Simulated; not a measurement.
Results of a calculation; reference values are marked as such.
Q: Coulomb parameter of the 4d shell of the rhodium ion Rh3+ in the model configuration [Kr] 4d5 5s1, as a second difference U = [E(n + 0.5) + E(n - 0.5) - 2 E(n)] / (0.5)^2 with all orbitals relaxed. "Bare": the charge of the atom changes with n. "Screened": the 5s shell takes up the change at fixed total charge, which measures U(4d,4d) + U(5s,5s) - 2 U(4d,5s). Level of theory: scalar-relativistic Kohn-Sham, PBEsol, spin-unpolarised, spherical densities, finite nucleus; Fermi nuclear charge, rms radius 4.4945 fm (a radial shooting solver on a logarithmic mesh with Libxc functionals). Estimate both.

A: U(bare) = 14.804 eV, U(screened by 5s) = 2.109 eV, against the Slater integral F0(4d,4d) = 18.495 eV with frozen orbitals.

Time and hardware: 5 timed runs behind this took 0.13 to 0.14 s of wall time each (median 0.14 s), on one thread (processor not recorded).
